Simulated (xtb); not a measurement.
xtb input:

```bash
xtb mol.xyz --gfn 2 --sp --chrg -1 --uhf 1
```
mol.xyz:
```
4

Ca     0.16818963     0.03966886     0.10784314
F      0.89604762     0.79497334    -1.62098023
O     -1.19157903    -0.83678527     1.32656272
H     -1.89558885    -1.25385498     1.81945753
```

**Question.** Which total energy does the run end on?

**Answer.** -10.02158 Eh (GFN2-xTB).
